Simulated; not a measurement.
Consider the substitution at a C–Si bond: `C[SiH](F)[SiH2]F` + `C=C(O)S` → `C=C(S)OC` + `F[SiH2][SiH2]F`.

Isolated molecules relaxed with PBE0-D4/def2-TZVP; ΔE leaves out vibrations. CCSD(T)/CBS is the MP2 limit (def2-TZVPP, def2-QZVPP) plus CCSD(T) − MP2 in def2-TZVPP, frozen cores. This one scheme is used for every species. Functionals use def2-TZVPP. B3LYP here is the variant with VWN-RPA as its local correlation; programs differ in this. Each species was taken in one conformer, which may not be the lowest.

(1) Is it downhill or uphill in electronic energy at CCSD(T)/CBS, and by how much? (Best estimate.)

(2) What do these levels give: r2SCAN-D4, B3LYP-D4, SCS-MP2/def2-TZVPP, HF/def2-QZVPP, SCS-MP2/def2-QZVPP, HF/CBS(def2)? (Estimate.)

Largest T1 diagnostic among the species: 0.012.

Results:

(1) Computed: Uphill: ΔE = +0.96 eV.

(2) The program gave: r2SCAN-D4 0.97, B3LYP-D4 0.91, SCS-MP2/def2-TZVPP 0.89, HF/def2-QZVPP 0.82, SCS-MP2/def2-QZVPP 0.91, HF/CBS(def2) 0.82 eV.

In def2-TZVPP, CCSD(T) changes the Hartree–Fock value by +0.10 eV (the triples alone add +0.00 eV) and MP2 changes it by +0.13 eV.

Wall times of runs on species here (8 to 11 atoms): PBE0-D4/def2-TZVPP single point (4 runs), 2.1 to 2.9 s each; PBE0-D4/def2-TZVP vibrational analysis (2 runs), 1.7 to 2.2 min each. They ran on 2 to 4 threads of various AMD EPYC and Arm Neoverse processors. The hosts were shared with other jobs. The program was a development build.
